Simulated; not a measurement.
The numbers below are computed, except where a source is named.
All-electron atom: Db IX in [Rn] 5f11.

Level of theory: non-relativistic Kohn-Sham, TPSS, spin-polarised, spherical densities, point nucleus; open shells are filled with parallel spins first (spin-orbit coupling, left out, can overturn this in heavy ions); meta-GGA in the generalised Kohn-Sham scheme; relativity is left out, which matters for an element this heavy (a radial shooting solver on a logarithmic mesh with Libxc functionals).

Energy parts (hartree):
total: -35111.8246
kinetic: 35105.9260
electron-nucleus: -82862.6805
Hartree: 13180.4344
exchange-correlation: -535.5046

Orbitals (lengths in bohr, moments of r in powers of bohr; <r^-3> diverges for s and p1/2):
[
 {"orbital": "1s down", "occ.": "1", "eigenvalue (hartree)": "-4864.660", "<r^-3>": "-", "<r^4>": "1.921e-07"},
 {"orbital": "1s up", "occ.": "1", "eigenvalue (hartree)": "-4864.660", "<r^-3>": "-", "<r^4>": "1.921e-07"},
 {"orbital": "2s up", "occ.": "1", "eigenvalue (hartree)": "-870.3383", "<r^-3>": "-", "<r^4>": "0.00002943"},
 {"orbital": "2s down", "occ.": "1", "eigenvalue (hartree)": "-870.3365", "<r^-3>": "-", "<r^4>": "0.00002943"},
 {"orbital": "2p up", "occ.": "3", "eigenvalue (hartree)": "-845.7449", "<r^-3>": "42500", "<r^4>": "0.00001811"},
 {"orbital": "2p down", "occ.": "3", "eigenvalue (hartree)": "-845.7438", "<r^-3>": "42500", "<r^4>": "0.00001811"},
 {"orbital": "3s up", "occ.": "1", "eigenvalue (hartree)": "-232.5233", "<r^-3>": "-", "<r^4>": "0.0009078"},
 {"orbital": "3s down", "occ.": "1", "eigenvalue (hartree)": "-232.4909", "<r^-3>": "-", "<r^4>": "0.0009078"},
 {"orbital": "3p up", "occ.": "3", "eigenvalue (hartree)": "-220.1696", "<r^-3>": "9897", "<r^4>": "0.0007773"},
 {"orbital": "3p down", "occ.": "3", "eigenvalue (hartree)": "-220.1399", "<r^-3>": "9898", "<r^4>": "0.0007773"},
 {"orbital": "3d up", "occ.": "5", "eigenvalue (hartree)": "-197.1621", "<r^-3>": "1828", "<r^4>": "0.0004825"},
 {"orbital": "3d down", "occ.": "5", "eigenvalue (hartree)": "-197.1401", "<r^-3>": "1828", "<r^4>": "0.0004824"},
 {"orbital": "4s up", "occ.": "1", "eigenvalue (hartree)": "-66.25909", "<r^-3>": "-", "<r^4>": "0.01588"},
 {"orbital": "4s down", "occ.": "1", "eigenvalue (hartree)": "-66.25083", "<r^-3>": "-", "<r^4>": "0.01587"},
 {"orbital": "4p up", "occ.": "3", "eigenvalue (hartree)": "-60.28304", "<r^-3>": "2730", "<r^4>": "0.01589"},
 {"orbital": "4p down", "occ.": "3", "eigenvalue (hartree)": "-60.27307", "<r^-3>": "2730", "<r^4>": "0.01587"},
 {"orbital": "4d up", "occ.": "5", "eigenvalue (hartree)": "-49.10060", "<r^-3>": "471.5", "<r^4>": "0.01541"},
 {"orbital": "4d down", "occ.": "5", "eigenvalue (hartree)": "-49.08630", "<r^-3>": "471.4", "<r^4>": "0.01539"},
 {"orbital": "4f up", "occ.": "7", "eigenvalue (hartree)": "-33.43105", "<r^-3>": "130.4", "<r^4>": "0.01314"},
 {"orbital": "4f down", "occ.": "7", "eigenvalue (hartree)": "-33.40540", "<r^-3>": "130.4", "<r^4>": "0.01313"},
 {"orbital": "5s up", "occ.": "1", "eigenvalue (hartree)": "-18.51271", "<r^-3>": "-", "<r^4>": "0.2389"},
 {"orbital": "5s down", "occ.": "1", "eigenvalue (hartree)": "-18.42326", "<r^-3>": "-", "<r^4>": "0.2386"},
 {"orbital": "5p up", "occ.": "3", "eigenvalue (hartree)": "-15.98645", "<r^-3>": "731.1", "<r^4>": "0.2735"},
 {"orbital": "5p down", "occ.": "3", "eigenvalue (hartree)": "-15.89476", "<r^-3>": "732.5", "<r^4>": "0.2733"},
 {"orbital": "5d up", "occ.": "5", "eigenvalue (hartree)": "-11.44487", "<r^-3>": "111.4", "<r^4>": "0.3777"},
 {"orbital": "5d down", "occ.": "5", "eigenvalue (hartree)": "-11.34991", "<r^-3>": "111.6", "<r^4>": "0.3785"},
 {"orbital": "6s up", "occ.": "1", "eigenvalue (hartree)": "-5.84521", "<r^-3>": "-", "<r^4>": "4.171"},
 {"orbital": "6s down", "occ.": "1", "eigenvalue (hartree)": "-5.80414", "<r^-3>": "-", "<r^4>": "4.245"},
 {"orbital": "5f up", "occ.": "7", "eigenvalue (hartree)": "-5.79191", "<r^-3>": "21.98", "<r^4>": "0.8681"},
 {"orbital": "5f down", "occ.": "4", "eigenvalue (hartree)": "-5.69967", "<r^-3>": "21.90", "<r^4>": "0.8873"},
 {"orbital": "6p up", "occ.": "3", "eigenvalue (hartree)": "-4.99468", "<r^-3>": "154.9", "<r^4>": "5.532"},
 {"orbital": "6p down", "occ.": "3", "eigenvalue (hartree)": "-4.96113", "<r^-3>": "152.0", "<r^4>": "5.635"}
]

The highest occupied level is 6p down at -135.00 eV. For comparison, the ionisation energy in NIST's Atomic Spectra Database is 145 eV (theoretical). In exact Kohn-Sham theory the highest level is minus the ionisation energy, but local and semilocal functionals leave it too shallow, through self-interaction and a potential that decays too fast; potentials with the right tail come closer. The spin density at the nucleus is 0.066 e/bohr^3 (1s 0.005, 2s -0.350, 3s -1.135, 4s -0.168, 5s -1.521, 6s 3.235). Virial ratio -V/T = 2.00017. Summed over all electrons, <r^2> = 35.64 bohr^2, which gives a Langevin (diamagnetic) susceptibility term of -28.2 x 10^-6 cm^3/mol. Spin moment in Bohr magnetons: 3. The electron density at the nucleus is 8.395e+05 e/bohr^3.

Run time: the calculation behind this took 0.21 s on one thread (processor not recorded).
